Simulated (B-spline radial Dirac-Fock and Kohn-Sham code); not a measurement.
## The Na-like isoelectronic sequence (11 electrons), Z = 79 to 90

Method: Dirac-Fock (average of configuration) total-energy differences with a finite nucleus, the Breit interaction including its frequency dependence, and self-energy and vacuum-polarisation corrections. Computed with a B-spline atomic structure program. Binding energies in eV, tabulated ground configurations ([Ne] 3s1 throughout). Correlation and solid-state effects are left out.

```
  ion    2p1/2    2p3/2  outermost level  NIST ionisation energy
Au⁶⁸⁺  19733.3  17855.2      8355.4 (3s)               8360 ± 50
Hg⁶⁹⁺  20354.4  18362.1      8615.3 (3s)               8620 ± 50
Tl⁷⁰⁺        ?        ?                ?                       ?
Pb⁷¹⁺  21636.7  19398.2      9150.6 (3s)               9150 ± 60
Bi⁷²⁺  22298.5  19927.4      9426.2 (3s)               9430 ± 70
Po⁷³⁺  22974.4  20464.1      9707.3 (3s)               9710 ± 90
At⁷⁴⁺  23664.7  21008.2      9993.9 (3s)               9990 ± 90
Rn⁷⁵⁺  24369.9  21560.0     10286.1 (3s)             10290 ± 100
Fr⁷⁶⁺  25090.2  22119.2     10584.1 (3s)             10590 ± 110
Ra⁷⁷⁺  25826.0  22686.0     10888.0 (3s)             10890 ± 120
Ac⁷⁸⁺  26577.9  23260.3     11198.0 (3s)             11200 ± 120
Th⁷⁹⁺  27346.0  23842.3     11513.8 (3s)             11510 ± 140
```

Problem. Fill in the row of Tl⁷⁰⁺.

Solution. 2p1/2 20988.8, 2p3/2 18876.4, outermost 8880.3 (3s), NIST 8880 ± 60 eV.

NIST's values are for the lowest levels; a dash marks a value that is missing or belongs to another shell. Their kind here: theoretical.
